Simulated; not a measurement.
Species: Fm. Configuration: [Rn] 5f12 7s1 6d1 (not the ground configuration). Calculated with a radial shooting solver on a logarithmic mesh with Libxc functionals: scalar-relativistic Kohn-Sham, PBEsol, spin-polarised, spherical densities, finite nucleus; open shells are filled with parallel spins first (spin-orbit coupling, left out, can overturn this in heavy ions); Fermi nuclear charge, rms radius 5.89 fm (estimated from 0.836 A^(1/3) + 0.57 fm).

Radial electron density D(r) = 4 pi r^2 rho(r):

r (bohr),D(r) (e/bohr),spin D(r)
0.001934,70.92,0.00111
0.002288,83.04,0.00126
0.002706,95.93,0.00140
0.003201,109.1,0.00151
0.003787,121.8,0.00157
0.00448,133.1,0.00156
0.005342,142.4,0.00143
0.006319,147.7,0.00118
0.007475,148.8,0.000807
0.008842,145.7,0.000334
0.01046,139.6,-0.000167
0.01237,132.9,-0.000578
0.01464,129.0,-0.000741
0.01731,131.7,-0.000510
0.02048,143.1,0.000176
0.02442,163.3,0.00126
0.02889,184.7,0.00234
0.03418,199.4,0.00314
0.04043,200.0,0.00376
0.04782,186.1,0.00536
0.05657,167.6,0.0107
0.06692,159.8,0.0245
0.07917,170.8,0.0527
0.09365,190.5,0.103
0.1117,195.9,0.191
0.1321,173.7,0.313
0.1563,140.8,0.460
0.1848,126.7,0.579
0.2187,137.8,0.583
0.2587,147.4,0.421
0.306,129.3,0.160
0.362,91.14,0.00239
0.4282,61.42,0.157
0.5106,52.19,0.707
0.604,51.62,1.42
0.7145,45.92,1.99
0.8452,35.44,2.18
0.9998,25.82,1.97
1.183,18.99,1.51
1.399,13.71,1.03
1.655,9.111,0.711
1.958,5.390,0.591
2.334,2.813,0.597
2.762,1.501,0.618
3.267,0.8854,0.587
3.864,0.5784,0.491
4.571,0.3750,0.352
5.407,0.2195,0.214
6.397,0.1129,0.112
7.567,0.05205,0.0518
8.951,0.02212,0.0221
10.67,0.008306,0.00830
12.63,0.002893,0.00289
14.94,0.0008392,0.000839
17.67,0.0001906,0.000191

D(r) has 5 maxima, at r = 0.00718, 0.0373, 0.106, 0.255, 0.558 bohr, and minima at 0.0151, 0.0659, 0.183, 0.540 bohr, inside which lie 1.82, 10.68, 30.16, 64.36 electrons.

Cost: the run behind this needed 0.44 s of wall time on one thread (processor not recorded).
